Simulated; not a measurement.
Harmonic frequencies (cm⁻¹) at PBE0-D4/def2-TZVP from the program: 234, 384, 469, 573, 882, 957, 1155, 1159, 1169, 1383, 1385, 1434, 1477, 1477, 3071, 3074, 3160, 3162.

Task: Which molecule is it?
A. `FCC=C(F)F`
B. `FC(F)C(F)(F)F`
C. `FCCF`
D. `CC(F)F`

Result: D.

Wall times of runs on species here: PBE0-D4/def2-TZVP vibrational analysis (4 runs), 32 s to 2 min each. They ran on 2 to 4 threads of various Arm Neoverse and Intel Xeon processors (where recorded). Some shared hosts; development build.
